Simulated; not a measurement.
The numbers below are computed, except where a source is named.
Ionisation of the plutonium ion Pu+, [Rn] 5f6 7s1, to [Rn] 5f6 as the strength of local exchange is varied. Level of theory: Dirac Kohn-Sham, Slater X-alpha exchange (alpha = 2/3 is LDA exchange), no correlation, spin-unpolarised, spherical densities, finite nucleus; open shells fill j = l - 1/2 first; Fermi nuclear charge, rms radius 5.8948 fm (a radial shooting solver on a logarithmic mesh with Libxc functionals).

alpha	E(Pu+) (hartree)	exchange (hartree)	IE (eV)	-e of the level emptied (eV)	<r> of it (bohr)
0.636	-29623.1137	-451.0208	10.875	8.122 (7s1/2)	3.846
0.667	-29645.1060	-473.3721	11.028	8.273 (7s1/2)	3.822
0.739	-29696.2507	-525.4148	11.390	8.634 (7s1/2)	3.764
0.82	-29753.8982	-584.1798	11.810	9.056 (7s1/2)	3.700
0.943	-29841.6587	-673.8536	12.472	9.726 (7s1/2)	3.606
0.963	-29855.9539	-688.4846	12.582	9.838 (7s1/2)	3.591
1.024	-29899.5979	-733.1951	12.922	10.184 (7s1/2)	3.546
1.044	-29913.9216	-747.8825	13.035	10.299 (7s1/2)	3.531

NIST Atomic Spectra Database: 11.5 +/- 0.4 eV (semi-empirical). The Delta-SCF value meets it near alpha = 0.76. Spin polarisation and multiplet splitting are left out, so open shells lie too high by an amount that depends on their filling.

Beside tabulated values, note that spin-unpolarised runs miss the spin-polarisation part of the exchange energy of open shells.

Cost: 16 timed runs behind this took 0.19 to 0.21 s of wall time each (median 0.21 s), on one thread (processor not recorded).
